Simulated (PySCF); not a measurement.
A series of related compounds: `[H][Ga]([H])([H])<-[NH3]`, GaH6N; `[H][Ga]([H])([H])<-[Se](C)C`, C2H9GaSe; Ga(NMe2Et)H3 ([H][Ga]([H])([H])<-[N](C)(C)CC, C4H14GaN).

Computed data (PySCF 2.14.0 with density-fitted response routines): σ from GIAO-B3LYP/pcSseg-1 (pcSseg-2 on Ga), coordinates at the PBE0-D3(BJ)/def2-SVP level. No solvent model, non-relativistic Hamiltonian, one conformer, fast rotation and ring inversion assumed for equivalent nuclei.

Scale: $^{71}$Ga (1798.95 ppm) vs [Ga(H2O)6]3+ (reference shieldings calculated alike).

How does the $^{71}$Ga shift change along the series?

Answers


```
    compound                change  δ (ppm)  HOMO–LUMO gap (eV)
   Ga(NH3)H3                  base      301                6.76
 Ga(SeMe2)H3   donor: NH3 to SeMe2      318                6.88
Ga(NMe2Et)H3  donor: NH3 to NMe2Et      348                7.54
```

Relativistic effects, spin–orbit coupling among them, are left out; they matter for Ga, Se and for the light atoms bonded to it.

Time and hardware: 3 timed runs behind this (B3LYP/pcSseg-1 Ga:pcSseg-2 NMR shielding; inputs of 8 to 20 atoms) took 4 s to 2 min of wall time each, on one thread of Intel Xeon at 2.5 GHz (where recorded). Some hosts were shared, so the times are rough.
